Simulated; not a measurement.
Results of a calculation; reference values are marked as such.
Q: U XIII, configuration [Xe] 4f14 5d10 6s1 6d1 (not the ground configuration). Level of theory: Dirac Kohn-Sham, PBEsol, spin-unpolarised, spherical densities, finite nucleus; open shells are shared between the two j in proportion to 2j + 1; Fermi nuclear charge, rms radius 5.8571 fm (a radial shooting solver on a logarithmic mesh with Libxc functionals). Some entries of the table are withheld. Estimate them.

orbital  occ.  eigenvalue (hartree)  r(max) (bohr)
1s1/2       2                   (1)       0.008134
2s1/2       2             -800.5453        0.04859
2p1/2       2             -773.0994        0.03465
2p3/2       4             -632.5381        0.04358
3s1/2       2             -207.2966         0.1371
3p1/2       2             -194.6173         0.1268
3p3/2       4             -162.2332         0.1446
3d3/2       4             -141.8116         0.1112
3d5/2       6             -135.2365         0.1159
4s1/2       2                   (2)         0.3051
4p1/2       2             -52.18733         0.3009
4p3/2       4             -43.72860         0.3353
4d3/2       4             -34.48011         0.3230
4d5/2       6             -32.92190         0.3329
4f5/2       6             -20.77168         0.2830
4f7/2       8             -20.36467         0.2873
5s1/2       2             -18.08913         0.6327
5p1/2       2                   (3)         0.6502
5p3/2       4                   (4)         0.7203
5d3/2       4                   (5)         0.7737
5d5/2       6                   (6)         0.7956
6s1/2       1              -7.64230          1.262
6d3/2     0.4              -5.03131          1.658
6d5/2     0.6              -4.93854          1.694

A: 
(1) 1s1/2 eigenvalue (hartree): -4255.579
(2) 4s1/2 eigenvalue (hartree): -57.93598
(3) 5p1/2 eigenvalue (hartree): -15.83224
(4) 5p3/2 eigenvalue (hartree): -13.77449
(5) 5d3/2 eigenvalue (hartree): -10.39707
(6) 5d5/2 eigenvalue (hartree): -10.07457

Timing: the run behind this took 0.19 s of wall time on one thread (processor not recorded).
